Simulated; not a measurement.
Reaction (ligand exchange at the Si–C bond): `CB(N)C[SiH3]` + `O[Si]O` → `O[Si]O[SiH3]` + `CB(C)N`

Gas-phase electronic energies from the program, PBE0-D4/def2-TZVP geometries. CBS: MP2 limit from def2 TZ/QZ plus the TZ coupled-cluster correction, frozen cores. This one scheme is used for every species. DFT in def2-TZVPP. Each species was taken in one conformer, which may not be the lowest.

```json
{"species": "`CB(N)C[SiH3]`", "BLYP energy (Eh)": "-451.36717"}
{"species": "`O[Si]O`", "BLYP energy (Eh)": "-441.27608"}
{"species": "`O[Si]O[SiH3]`", "BLYP energy (Eh)": "-732.00671"}
{"species": "`CB(C)N`", "BLYP energy (Eh)": "-160.67332"}
```

(1) Work out ΔE.

Largest T1 diagnostic among the species: 0.015.

Answers

(1) ΔE = (-732.00671) + (-160.67332) − (-451.36717) − (-441.27608) = -0.03678 Eh = -96.6 kJ/mol. CCSD(T)/CBS gives -89.4 kJ/mol.

Leaving LDA and LC-ωPBE aside and taking each functional with its dispersion term where it has one, the values, not all of them listed here, spread over 26.2 kJ/mol, from BHLYP-D4 to revPBE-D4. LDA lies +5.2 kJ/mol from PBE without D4. In def2-TZVPP, CCSD(T) changes the Hartree–Fock value by +24.4 kJ/mol (the triples alone add +3.4 kJ/mol) and MP2 changes it by +24.2 kJ/mol. From BLYP to BHLYP (50 % exact exchange), in def2-TZVPP and without D4, ΔE moves by −7.2 kJ/mol.

Wall-clock times of runs on species here (5 to 15 atoms): revPBE-D4/def2-TZVPP single point (4 runs), 0.6 to 3.2 s each; PBE0-D4/def2-TZVP vibrational analysis (4 runs), 16 s to 4.4 min each. They ran on 2 to 4 threads of AMD EPYC 7R13 (where recorded). Some hosts were shared with other jobs. The program was a development build.
